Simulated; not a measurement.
`C[CH](C)[AlH][NH2]` → `NCC[CH2][AlH2]`  (isomerisation)

Computed with an electronic-structure code on PBE0-D4/def2-TZVP structures; ΔE is electronic, products minus reactants. CCSD(T)/CBS adds triple-zeta CCSD(T) − MP2 to the extrapolated MP2 energy (def2 sets, frozen cores). DFT in def2-TZVPP. B3LYP here is the variant with VWN-RPA as its local correlation; programs differ in this. One conformer a species, not always the lowest.

`C[CH](C)[AlH][NH2]`:

Cartesian coordinates in Å:
```
C 0.975 -0.199 1.154
C 0.432 -0.568 -0.224
C -0.436 -1.827 -0.158
Al -0.517 0.912 -1.108
N -0.600 2.495 -0.319
H 0.167 0.055 1.849
H 1.529 -1.033 1.604
H 1.653 0.658 1.117
H 1.290 -0.799 -0.874
H -1.308 -1.681 0.488
H -0.807 -2.128 -1.141
H 0.122 -2.677 0.255
H -1.241 0.769 -2.516
H -1.068 3.302 -0.699
H -0.192 2.720 0.573
```

`NCC[CH2][AlH2]`:

Z-matrix (Å, degrees):
```
C
C 1 1.518
N 1 1.437 2 112.7
H 1 1.095 2 109.6 3 -121.4
H 1 1.128 2 108.0 3 124.8
C 2 1.531 1 110.4 3 -176.4
H 2 1.095 1 108.8 3 59.0
H 2 1.097 1 108.3 3 -56.3
H 3 1.012 1 111.4 2 61.4
H 3 1.011 1 112.3 2 -177.0
Al 6 1.966 2 105.5 1 48.7
H 6 1.094 2 110.6 1 170.9
H 6 1.095 2 110.4 1 -71.4
H 11 1.592 6 123.1 2 -122.9
H 11 1.595 6 117.9 2 57.9
```

| level | ΔE (kJ/mol) |
| --- | --- |
| PBE | 155.4 |
| B3LYP | 166.6 |
| CCSD/def2-TZVPP | 165.1 |
| MP2/def2-QZVPP | 172.6 |

Q: What does CCSD(T)/CBS give? (Estimate.)

A: the program gave: +166.6 kJ/mol. The listed levels differ from it by -11.2, 0.0, -1.5, 6.0 kJ/mol.

Largest T1 diagnostic among the species: 0.010.

CCSD(T)/CBS has its own doubt, a few kJ/mol and more with outer-core shells, so smaller differences from it don't rank the levels.

Wall-clock times of runs on species here (15 atoms): PBE0-D4/def2-TZVPP single point (2 runs), 4.4 to 7 s each on 2 to 4 threads, plus one NVIDIA H100 GPU for one of the runs; CCSD(T)/def2-TZVPP single point (2 runs), 15 s to 18 min each on 2 to 4 threads, plus one NVIDIA H100 GPU for one of the runs. They ran on AMD EPYC 7R13 or Arm Neoverse V1. The hosts and some GPUs were shared, so the times are rough. The program was a development build.
